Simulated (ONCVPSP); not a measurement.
**An all-electron radial function and its pseudo partner (Th (Z = 90))**

Columns: radius, all-electron u(r) and pseudo u(r) of the 6d shell (level -8.65 eV) of thorium in the configuration [Xe] 4f14 5d10 6s2 6p6 6d2 7s1; PBE, scalar-relativistic, ONCV scheme, ONCVPSP 4.0.1.

```csv
r (bohr),all-electron,pseudo
0.190,0.0807,0.0016
0.380,0.0902,0.0120
0.570,-0.2217,0.0386
0.760,-0.3024,0.0850
0.950,-0.1812,0.1513
1.140,0.0174,0.2337
1.330,0.2154,0.3254
1.520,0.3798,0.4179
1.710,0.5017,0.5026
1.900,0.5829,0.5722
2.090,0.6300,0.6220
2.280,0.6503,0.6502
2.470,0.6509,0.6578
2.660,0.6373,0.6478
2.850,0.6140,0.6244
3.040,0.5843,0.5920
3.230,0.5508,0.5548
3.420,0.5151,0.5162
3.610,0.4785,0.4786
3.800,0.4421,0.4421
3.990,0.4064,0.4064
4.180,0.3720,0.3719
4.370,0.3392,0.3391
4.560,0.3082,0.3082
4.750,0.2793,0.2793
4.940,0.2524,0.2524
```

How many radial nodes do the two functions have?

The all-electron 6d function has n − l − 1 = 3 (the table is too coarse to show those close to the nucleus); the pseudo-wave has 0, since the states of the same l below it are removed with the core.

At about which radius was the pseudo-wave matched?

3.70 bohr, where the columns begin to agree (steps of 0.19 bohr).

Is the pseudo-wave norm-conserving?

Yes: the ONCV scheme keeps the norm inside the radius equal to the all-electron one, which fixes the energy derivative of the logarithmic derivative at the level.

Cost: the ONCVPSP run behind this needed 4.9 s of wall time on one thread (processor not recorded).
